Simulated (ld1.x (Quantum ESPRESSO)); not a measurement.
# Logarithmic derivatives: Cr (Z = 24), TM

```json
{
  "Element": "Cr (Z = 24)",
  "Generator": "ld1.x (Quantum ESPRESSO) 7.5",
  "Type": "norm-conserving Troullier–Martins (Kleinman–Bylander form)",
  "Functional": "Wu–Cohen",
  "Relativity": "scalar-relativistic",
  "Frozen core": "[Ne]",
  "Valence charge": "14",
  "Reference configuration": "3s2 3p6 3d5 4s0 4p0 (charge +1)",
  "Partial waves": "3s (bound): rc 1.05 bohr; 3p (bound): rc 1.10 bohr; 3d (bound): rc 1.20 bohr",
  "Local potential": "the d channel",
  "Core correction": "Bessel-smoothed model core inside 0.80 bohr"
}
```

The phase is arctan(r·u′/u) with u = r·R(r), unwrapped; energies in Ry, scanned from -8 to 5 Ry. A pole is an energy at which the radial function vanishes at the test radius. The pseudo phase is shifted by a multiple of π to meet the all-electron one at the reference energy, and phase errors are pseudo minus all-electron; the curves can meet again beyond the range given. Levels narrower than the energy grid can be missing from the lists of poles.

| channel | radius (bohr) | reference energy (Ry) | poles, all-electron | poles, pseudo | unbroken range about the reference energy with phases within 0.05 rad | phase error 1 Ry above the reference energy (rad) |
| --- | --- | --- | --- | --- | --- | --- |
| s | 1.30 | -5.93 | -3.52 | -3.54, 4.64 | below 1.0 | -0.000 |
| p | 1.30 | -3.85 | -1.11 | -1.09 | the whole range | +0.001 |
| d | 1.30 | -0.72 | 2.23 | 2.34 | the whole range | +0.004 |

Phases in the d channel:

| E (Ry) | all-electron | pseudo |
| --- | --- | --- |
| -8.00 | 1.277 | 1.279 |
| -7.52 | 1.265 | 1.267 |
| -7.04 | 1.252 | 1.254 |
| -6.56 | 1.237 | 1.239 |
| -6.08 | 1.219 | 1.222 |
| -5.60 | 1.198 | 1.201 |
| -5.12 | 1.174 | 1.177 |
| -4.64 | 1.143 | 1.147 |
| -4.16 | 1.105 | 1.109 |
| -3.68 | 1.055 | 1.059 |
| -3.20 | 0.987 | 0.991 |
| -2.72 | 0.888 | 0.893 |
| -2.24 | 0.737 | 0.742 |
| -1.76 | 0.487 | 0.492 |
| -1.28 | 0.075 | 0.077 |
| -0.80 | -0.458 | -0.458 |
| -0.32 | -0.891 | -0.889 |
| 0.16 | -1.157 | -1.154 |
| 0.64 | -1.319 | -1.314 |
| 1.12 | -1.424 | -1.418 |
| 1.60 | -1.499 | -1.491 |
| 2.08 | -1.556 | -1.546 |
| 2.56 | -1.602 | -1.590 |
| 3.04 | -1.640 | -1.626 |
| 3.52 | -1.675 | -1.658 |
| 4.00 | -1.706 | -1.686 |
| 4.48 | -1.737 | -1.713 |
| 4.96 | -1.767 | -1.739 |

The calculation behind this took 2.5 s of wall time on one thread (processor not recorded).
